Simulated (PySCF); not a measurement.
## Inner-shell spinors of the heavy atoms in `[CH3][GeH]([CH3])[CH3]`, C$_{3}$H$_{10}$Ge

Molfile (atoms numbered from 1):
```
C3H10Ge
     RDKit          3D

 14 13  0  0  0  0  0  0  0  0999 V2000
   -0.0327    1.7426   -0.6275 C   0  0  0  0  0  0  0  0  0  0  0  0
    0.1314    0.1406    0.4831 Ge  0  0  0  0  0  4  0  0  0  0  0  0
    1.5155   -1.0340   -0.2462 C   0  0  0  0  0  0  0  0  0  0  0  0
   -1.5796   -0.8061    0.5401 C   0  0  0  0  0  0  0  0  0  0  0  0
    0.9058    2.3165   -0.6277 H   0  0  0  0  0  0  0  0  0  0  0  0
   -0.2668    1.4638   -1.6663 H   0  0  0  0  0  0  0  0  0  0  0  0
   -0.8363    2.3958   -0.2563 H   0  0  0  0  0  0  0  0  0  0  0  0
    0.5292    0.5588    1.9203 H   0  0  0  0  0  0  0  0  0  0  0  0
    1.6184   -1.9435    0.3641 H   0  0  0  0  0  0  0  0  0  0  0  0
    1.2591   -1.3344   -1.2736 H   0  0  0  0  0  0  0  0  0  0  0  0
    2.4893   -0.5226   -0.2692 H   0  0  0  0  0  0  0  0  0  0  0  0
   -1.8785   -1.1147   -0.4733 H   0  0  0  0  0  0  0  0  0  0  0  0
   -2.3702   -0.1614    0.9517 H   0  0  0  0  0  0  0  0  0  0  0  0
   -1.5072   -1.7071    1.1674 H   0  0  0  0  0  0  0  0  0  0  0  0
  1  2  1  0
  2  3  1  0
  2  4  1  0
  1  5  1  0
  1  6  1  0
  1  7  1  0
  2  8  1  0
  3  9  1  0
  3 10  1  0
  3 11  1  0
  4 12  1  0
  4 13  1  0
  4 14  1  0
M  END
```

[PySCF integrals, density fitting: core levels; PBE0/pcJ-2 (dyall-v3z on Ge), isolated molecule, finite nuclei, PBE0-D3(BJ)/def2-SVP geometry]

Spinor energies are not binding energies: they lack relaxation and carry the functional's self-interaction error, while the splittings of deep shells compare well with spectra.

(1) List the spinor energies −ε of Ge2 between 25 eV and 9 keV with their spin–orbit splittings (two-component X2C with spin–orbit coupling (screened-nuclear two-electron part)).

(2) What binding energies does ΔSCF with one localised hole give?

Answers

(1) 
```csv
shell,−ε (eV),splitting (eV)
2s,1390.1,
2p1/2,1234.8,31.81
2p3/2,1203.0,
3s,175.58,
3p1/2,123.98,4.35
3p3/2,119.63,
3d3/2,32.22,0.59
3d5/2,31.63,
```

(2) 
| atom | line | binding energy (eV) | −ε less binding energy (eV) | partner line (eV) |
| --- | --- | --- | --- | --- |
| Ge2 | 2p3/2 | 1219.67 | -16.64 | 2p1/2 1251.47 |

−ε falls short of the binding energy where the functional's self-interaction lifts the orbital by more than relaxation lowers the ion. The partner line adds the orbital splitting. Absolute values are off by a few eV, shifts between compounds are better.

The PySCF run behind this (14 atoms in its input) took 2.4 min of wall time on 2 threads of Intel Xeon Platinum 8488C, with a peak memory of 3.1 GiB. The host was shared, so the time is rough.
